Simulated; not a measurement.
Task: These are the eigenvalues of the occupied orbitals of an atom or ion with whole-number occupations (eV). All-electron calculation, Dirac Kohn-Sham, BLYP, spin-unpolarised, spherical densities, finite nucleus; Fermi nuclear charge, rms radius of each element as measured or else 0.836 A^(1/3) + 0.57 fm. Program: a radial shooting solver on a logarithmic mesh with Libxc functionals.

orbital  eigenvalue
1s1/2     -139982.9
2s1/2     -27993.83
2p1/2     -27154.16
2p3/2     -21596.99
3s1/2     -8196.697
3p1/2     -7804.804
3p3/2     -6493.715
3d3/2     -5876.052
3d5/2     -5621.252
4s1/2     -3090.506
4p1/2     -2907.529
4p3/2     -2542.089
4d3/2     -2252.451
4d5/2     -2185.631
4f5/2     -1806.712
4f7/2     -1787.542

Which element is it, and in what charge state? The configuration may be excited. Open shells, if any, fill j = l - 1/2 first.

Result: Z = 99, einsteinium, charge +39: Es39+ in [Kr] 4d10 4f14. The list shows which subshells hold electrons but not how many an open one holds; the 1s level, -5144.3 hartree, gives Z - s = 101.4 by -(Z - s)^2/2, which with screening and relativity narrows Z to a few neighbours, and the depths of the outer levels then fix element, charge and occupations together.

The calculation behind this needed 0.11 s of wall time on one thread (processor not recorded).
